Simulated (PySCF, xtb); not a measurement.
C4H5BFN, SMILES B1(F)CC[C@@H]1C#N.

GFN2-xTB in xtb at its own geometry gives an orbital gap of 4.15 eV and a dipole moment of 4.35 D.

Geometry optimised at B3LYP-D3(BJ)/def2-SVP. The structure was generated by enumeration; whether it is a known compound was not checked.

What does PBE/def2-TZVP run with PySCF give? (Estimate from the structure and the level; the computed values follow.)

gap 5.04 eV (levels -7.21 and -2.17 eV), dipole 4.81 D.
